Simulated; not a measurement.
A first, cheap relaxation of C4H12AlN, SMILES `CC[N]([AlH2])CC`.

```yaml
crystal:
  periodic: [false, false, false]
  atoms:
    - {symbol: C, position_ang: [-1.670200, -1.499500, 0.479800]}
    - {symbol: C, position_ang: [-1.137200, -0.179800, -0.130200]}
    - {symbol: N, position_ang: [0.310400, -0.236300, -0.158400]}
    - {symbol: Al, position_ang: [1.058200, -1.243000, -1.682000]}
    - {symbol: C, position_ang: [0.939500, 1.106400, -0.150900]}
    - {symbol: C, position_ang: [1.045000, 1.656700, 1.295100]}
    - {symbol: H, position_ang: [-2.795800, -1.357900, 0.545800]}
    - {symbol: H, position_ang: [-1.266500, -1.605300, 1.478400]}
    - {symbol: H, position_ang: [-1.479700, -2.314100, -0.128800]}
    - {symbol: H, position_ang: [-1.491000, 0.666800, 0.523300]}
    - {symbol: H, position_ang: [-1.555100, -0.010000, -1.129300]}
    - {symbol: H, position_ang: [-0.038400, -1.839900, -2.715800]}
    - {symbol: H, position_ang: [2.501400, -1.462700, -1.894800]}
    - {symbol: H, position_ang: [0.322900, 1.833500, -0.742100]}
    - {symbol: H, position_ang: [1.973500, 1.081200, -0.533300]}
    - {symbol: H, position_ang: [1.583100, 2.650400, 1.312100]}
    - {symbol: H, position_ang: [0.054300, 1.821900, 1.744900]}
    - {symbol: H, position_ang: [1.607900, 0.942900, 1.937900]}
basis:
  gaussian: {orbitals: def2-SVP}
hamiltonian: {xc: pbe, dispersion: d4}
relax: {f_tol: 0.03, max_steps: 200}
```

```sh
$ dft run in.yaml --threads 4 --pin off --events-out ev --progress --plain --max-ram 11315MiB
```

It prints (some lines left out):

```
Functional definition: PBE
mean field -12411.85373237 eV, -456.1272116080 hartree, gradient 2.8e-5 eV, S^2 0.000000; 0 other end points of the search recorded, 0 dependent functions left out
relax step   1: F+E_penalty+E_count = -12412.24145510 eV  Δ(F+E_penalty+E_count) = +0.000e0 eV  max|allowed force component| = 3.536e0 eV/Å  Δτ_max = 0.0000 Å  (30 SCF iters, accepted)
mean field -12412.44856357 eV, -456.1490712513 hartree, gradient 2.6e-5 eV, S^2 0.000000; 0 other end points of the search recorded, 0 dependent functions left out
relax step   2: F+E_penalty+E_count = -12412.83471517 eV  Δ(F+E_penalty+E_count) = -5.933e-1 eV  max|allowed force component| = 1.310e0 eV/Å  Δτ_max = 0.1457 Å  (29 SCF iters, accepted)
mean field -12412.63268382 eV, -456.1558375456 hartree, gradient 2.0e-5 eV, S^2 0.000000; 0 other end points of the search recorded, 0 dependent functions left out
relax step   3: F+E_penalty+E_count = -12413.02305806 eV  Δ(F+E_penalty+E_count) = -1.883e-1 eV  max|allowed force component| = 6.696e-1 eV/Å  Δτ_max = 0.1951 Å  (29 SCF iters, accepted)
mean field -12412.69105002 eV, -456.1579824640 hartree, gradient 1.1e-5 eV, S^2 0.000000; 0 other end points of the search recorded, 0 dependent functions left out
relax step   4: F+E_penalty+E_count = -12413.08359439 eV  Δ(F+E_penalty+E_count) = -6.054e-2 eV  max|allowed force component| = 2.244e-1 eV/Å  Δτ_max = 0.2000 Å  (29 SCF iters, accepted)
mean field -12412.72084723 eV, -456.1590774913 hartree, gradient 1.0e-5 eV, S^2 0.000000; 0 other end points of the search recorded, 0 dependent functions left out
relax step   5: F+E_penalty+E_count = -12413.11407875 eV  Δ(F+E_penalty+E_count) = -3.048e-2 eV  max|allowed force component| = 2.230e-1 eV/Å  Δτ_max = 0.1963 Å  (30 SCF iters, accepted)
mean field -12412.75348239 eV, -456.1602768115 hartree, gradient 1.1e-5 eV, S^2 0.000000; 0 other end points of the search recorded, 0 dependent functions left out
relax step   6: F+E_penalty+E_count = -12413.14902217 eV  Δ(F+E_penalty+E_count) = -3.494e-2 eV  max|allowed force component| = 1.802e-1 eV/Å  Δτ_max = 0.2000 Å  (28 SCF iters, accepted)
mean field -12412.76979170 eV, -456.1608761674 hartree, gradient 1.1e-5 eV, S^2 0.000000; 0 other end points of the search recorded, 0 dependent functions left out
relax step   7: F+E_penalty+E_count = -12413.16630910 eV  Δ(F+E_penalty+E_count) = -1.729e-2 eV  max|allowed force component| = 1.278e-1 eV/Å  Δτ_max = 0.1972 Å  (30 SCF iters, accepted)
mean field -12412.76915803 eV, -456.1608528803 hartree, gradient 1.0e-5 eV, S^2 0.000000; 0 other end points of the search recorded, 0 dependent functions left out
relax step   8: F+E_penalty+E_count = -12413.16635777 eV  Δ(F+E_penalty+E_count) = -4.868e-5 eV  max|allowed force component| = 2.311e-1 eV/Å  Δτ_max = 0.0730 Å  (31 SCF iters, accepted)
mean field -12412.77557341 eV, -456.1610886412 hartree, gradient 1.1e-5 eV, S^2 0.000000; 0 other end points of the search recorded, 0 dependent functions left out
relax step   9: F+E_penalty+E_count = -12413.17281823 eV  Δ(F+E_penalty+E_count) = -6.460e-3 eV  max|allowed force component| = 7.217e-2 eV/Å  Δτ_max = 0.0571 Å  (30 SCF iters, accepted)
mean field -12412.77685422 eV, -456.1611357103 hartree, gradient 1.1e-5 eV, S^2 0.000000; 0 other end points of the search recorded, 0 dependent functions left out
relax step  10: F+E_penalty+E_count = -12413.17386753 eV  Δ(F+E_penalty+E_count) = -1.049e-3 eV  max|allowed force component| = 2.954e-2 eV/Å  Δτ_max = 0.0460 Å  (30 SCF iters, accepted)
mean field -12412.77685422 eV, -456.1611357103 hartree, gradient 2.6e-5 eV, S^2 0.000000; 1 other end points of the search recorded, 0 dependent functions left out
Total energy: -12413.17391133 eV, -456.1757272899 hartree
Atom 0 at    -1.712744    -1.336479     0.392816 Å, force    -0.005261     0.002371     0.003192 eV/Å
Atom 1 at    -1.257316    -0.023930    -0.243826 Å, force     0.002538     0.007556    -0.003120 eV/Å
Atom 2 at     0.167417     0.001487    -0.598487 Å, force     0.028166    -0.027990    -0.019868 eV/Å
Atom 3 at     1.069210    -1.304805    -1.463952 Å, force    -0.007326     0.029537     0.015639 eV/Å
Atom 4 at     0.859651     1.241089    -0.235868 Å, force    -0.014974     0.002099     0.007795 eV/Å
Atom 5 at     1.111780     1.399584     1.267808 Å, force     0.001449    -0.013929    -0.007209 eV/Å
Atom 6 at    -2.794904    -1.304922     0.635001 Å, force    -0.001117     0.003121     0.001031 eV/Å
Atom 7 at    -1.151452    -1.533416     1.329294 Å, force     0.002363    -0.001930     0.002214 eV/Å
Atom 8 at    -1.550324    -2.196569    -0.288096 Å, force     0.000093    -0.005697    -0.006694 eV/Å
Atom 9 at    -1.466380     0.805044     0.467591 Å, force     0.000391     0.003980     0.000685 eV/Å
Atom 10 at    -1.890082     0.192151    -1.138419 Å, force     0.000035    -0.003099     0.000552 eV/Å
Atom 11 at     0.306121    -2.627742    -1.929857 Å, force    -0.001510    -0.012940    -0.002784 eV/Å
Atom 12 at     2.617001    -1.014032    -1.738832 Å, force    -0.009629     0.003706     0.004354 eV/Å
Atom 13 at     0.283542     2.121203    -0.612111 Å, force     0.002238    -0.000169     0.003651 eV/Å
Atom 14 at     1.834419     1.271512    -0.769354 Å, force     0.000645    -0.001884    -0.003544 eV/Å
Atom 15 at     1.610481     2.366245     1.486281 Å, force     0.004653     0.002369     0.005193 eV/Å
Atom 16 at     0.166548     1.374746     1.848657 Å, force     0.004081     0.000519     0.003043 eV/Å
Atom 17 at     1.759333     0.580136     1.643054 Å, force    -0.006835     0.012381    -0.004129 eV/Å
Dipole moment:    -0.166697     0.204073     0.150446 e Å
```

It took 25 s on 4 threads of an Arm Neoverse V2 on a shared host, with 0.21 GiB of host memory at the peak.
